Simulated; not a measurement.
Results of a calculation; reference values are marked as such.
All-electron atom: Sg II in [Rn] 5f14 6d3 7s2. Code: a radial shooting solver on a logarithmic mesh with Libxc functionals. Model: scalar-relativistic Kohn-Sham, PBE, spin-unpolarised, spherical densities, point nucleus; hard spherical wall at 2 bohr.

Normalised radial functions P(r) = r R(r), r in bohr:

r              7s       6f
0.002024   0.1665   0.0000
0.002318   0.1728   0.0000
0.002635   0.1775   0.0000
0.003019   0.1809   0.0000
0.003459   0.1821   0.0000
0.003931   0.1807   0.0000
0.004504   0.1759   0.0000
0.005119   0.1676   0.0000
0.005864   0.1542   0.0000
0.006665   0.1365   0.0001
0.007636   0.1119   0.0001
0.008749   0.0809   0.0002
0.009943   0.0457   0.0003
0.01139    0.0024   0.0005
0.01295   -0.0429   0.0008
0.01483   -0.0943   0.0014
0.01686   -0.1430   0.0021
0.01932   -0.1913   0.0034
0.02213   -0.2310   0.0053
0.02515   -0.2552   0.0081
0.02882   -0.2606   0.0125
0.03275   -0.2415   0.0187
0.03752   -0.1915   0.0283
0.04264   -0.1159   0.0413
0.04886   -0.0095   0.0606
0.05597    0.1128   0.0875
0.06362    0.2258   0.1212
0.07289    0.3207   0.1673
0.08284    0.3628   0.2212
0.09491    0.3359   0.2889
0.1079     0.2341   0.3597
0.1236     0.0539   0.4365
0.1416    -0.1662   0.5053
0.1609    -0.3584   0.5507
0.1844    -0.4821   0.5632
0.2095    -0.4721   0.5274
0.2401    -0.3049   0.4273
0.2728    -0.0264   0.2710
0.3126     0.3176   0.0463
0.3581     0.5919  -0.2176
0.407      0.6809  -0.4700
0.4663     0.5323  -0.7000
0.53       0.1805  -0.8396
0.6072    -0.3115  -0.8686
0.6901    -0.7322  -0.7640
0.7907    -0.9637  -0.5113
0.9059    -0.8557  -0.1340
1.03      -0.4322   0.2938
1.18       0.2453   0.7512
1.341      0.8759   1.0770
1.536      1.2090   1.1476
1.746      0.9310   0.8044
2          0.0000   0.0000

7s: eigenvalue 131.23 eV, 6 radial nodes at r = 0.0115, 0.0494, 0.128, 0.276, 0.558, 1.13 bohr, <r> = 1.25 bohr, 90 % of the charge inside 1.73 bohr. 6f (empty): eigenvalue 145.48 eV, 2 radial nodes at r = 0.320, 0.944 bohr, <r> = 1.21 bohr, 90 % of the charge inside 1.69 bohr.

The calculation behind this took 0.22 s of wall time on one thread (processor not recorded).
